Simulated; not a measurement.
Reactions of C₃H₁₀Si₂ (`C=C([SiH3])C[SiH3]`).

Calculated with an electronic-structure code (gas phase, PBE0-D4/def2-TZVP geometries, no zero-point term in ΔE). CBS: MP2 limit from def2 TZ/QZ plus the TZ coupled-cluster correction, frozen cores. This one scheme is used for every species. DFT in def2-TZVPP. B3LYP here is the variant with VWN-RPA as its local correlation; programs differ in this. For Br outer-core shells are correlated without core-valence functions, which leaves a few kJ/mol of doubt a bond. Scalar relativity is left out up to krypton. Each species was taken in one conformer, which may not be the lowest.

```json
{"reaction": "`C=C([SiH3])C[SiH3]` + `O=C[SiH](F)[SiH3]` → `O=C[SiH]([SiH3])[SiH3]` + `C=C(F)C[SiH3]`", "CCSD(T)/CBS(def2) (eV)": "?"}
{"reaction": "`C=C([SiH3])C[SiH3]` + `O[SiH2]O` → `O[SiH2]OC[SiH3]` + `C=C[SiH3]`", "CCSD(T)/CBS(def2) (eV)": "0.88"}
{"reaction": "`C=C([SiH3])C[SiH3]` + `BN` → `BN[SiH3]` + `C=CC[SiH3]`", "CCSD(T)/CBS(def2) (eV)": "-0.43"}
{"reaction": "`C=C([SiH3])C[SiH3]` + HCl → `C=C([SiH3])CCl` + SiH₄", "CCSD(T)/CBS(def2) (eV)": "0.58"}
{"reaction": "`C=C([SiH3])C[SiH3]` + `NBF` → `C=C([SiH3])NBF` + `C[SiH3]`", "CCSD(T)/CBS(def2) (eV)": "0.09"}
{"reaction": "`C=C([SiH3])C[SiH3]` → `[SiH3]C[SiH]1CC1`", "CCSD(T)/CBS(def2) (eV)": "-0.09"}
{"reaction": "`C=C([SiH3])C[SiH3]` → `C=C(C)[SiH3]` + `[SiH2]`", "CCSD(T)/CBS(def2) (eV)": "?"}
{"reaction": "`C=C([SiH3])C[SiH3]` + `O[SiH2]S` → `[SiH3]O[SiH2]S` + `C=CC[SiH3]`", "CCSD(T)/CBS(def2) (eV)": "-1.10"}
{"reaction": "`C=C([SiH3])C[SiH3]` + `BrC1O[SiH2]1` → `[SiH3][Si@H]1O[C@@H]1Br` + `C=CC[SiH3]`", "CCSD(T)/CBS(def2) (eV)": "?"}
{"reaction": "`C=C([SiH3])C[SiH3]` + `NC(N)(F)F` → `NC(F)(F)N[SiH3]` + `C=C(C)[SiH3]`", "CCSD(T)/CBS(def2) (eV)": "-0.52"}
```

Question: Fill in the missing values. (Estimate.)

Answer: Computed: `C=C([SiH3])C[SiH3]` + `O=C[SiH](F)[SiH3]` → `O=C[SiH]([SiH3])[SiH3]` + `C=C(F)C[SiH3]`: +1.77 eV; `C=C([SiH3])C[SiH3]` → `C=C(C)[SiH3]` + `[SiH2]`: +2.39 eV; `C=C([SiH3])C[SiH3]` + `BrC1O[SiH2]1` → `[SiH3][Si@H]1O[C@@H]1Br` + `C=CC[SiH3]`: -0.08 eV.

Largest T1 diagnostic: 0.016, for `O=C[SiH]([SiH3])[SiH3]`.

Wall-clock times of runs on species here (2 to 15 atoms): PBE0-D4/def2-TZVPP single point (25 runs), 0.2 to 9.6 s each; PBE0-D4/def2-TZVP relaxation (25 runs), 0.65 to 92 s each; PBE0-D4/def2-TZVP vibrational analysis (17 runs), 0.9 s to 5.3 min each; CCSD(T)/def2-TZVPP single point (25 runs), 0.25 s to 22 min each. They ran on 2 to 4 threads of various AMD EPYC, Arm Neoverse and Intel Xeon processors (where recorded). Some hosts were shared, so the times are rough. The program was a development build.
